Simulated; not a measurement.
Values are calculated unless marked as measured or tabulated.
All-electron atom: Am XV in [Xe] 4f14 5d(3/2: 4, 5/2: 5) 6s2 6p(1/2: 2, 3/2: 0) (not the ground configuration). Code: a radial shooting solver on a logarithmic mesh with Libxc functionals. Model: Dirac Kohn-Sham, BLYP, spin-unpolarised, spherical densities, finite nucleus; Fermi nuclear charge, rms radius 5.9048 fm.

Radial electron density D(r) = 4 pi r^2 rho(r):

```
   r/bohr * D(r) (the largest magnitude, 184, reaches the edge; | marks zero)
0.0008095 |     *
  0.00108 |        *
  0.00144 |            *
 0.001905 |                 *
 0.002541 |                       *
 0.003389 |                             *
 0.004485 |                                    *
 0.005981 |                                          *
 0.007914 |                                            *
  0.01056 |                                           *
  0.01408 |                                       *
  0.01863 |                                      *
  0.02484 |                                            *
  0.03287 |                                                    *
  0.04384 |                                                      *
  0.05848 |                                               *
  0.07737 |                                             *
   0.1032 |                                                    *
   0.1376 |                                                *
   0.1821 |                                  *
   0.2429 |                                     *
   0.3214 |                                   *
   0.4286 |                   *
   0.5717 |            *
   0.7564 |         *
    1.009 |    *
    1.346 | *
     1.78 *
    2.375 *
    3.142 *
```

D(r) has 4 maxima, at r = 0.00830, 0.0402, 0.113, 0.276 bohr, and minima at 0.0172, 0.0709, 0.199 bohr, inside which lie 2.08, 10.88, 30.20 electrons.

Time and hardware: the calculation behind this took 0.23 s on one thread (processor not recorded).
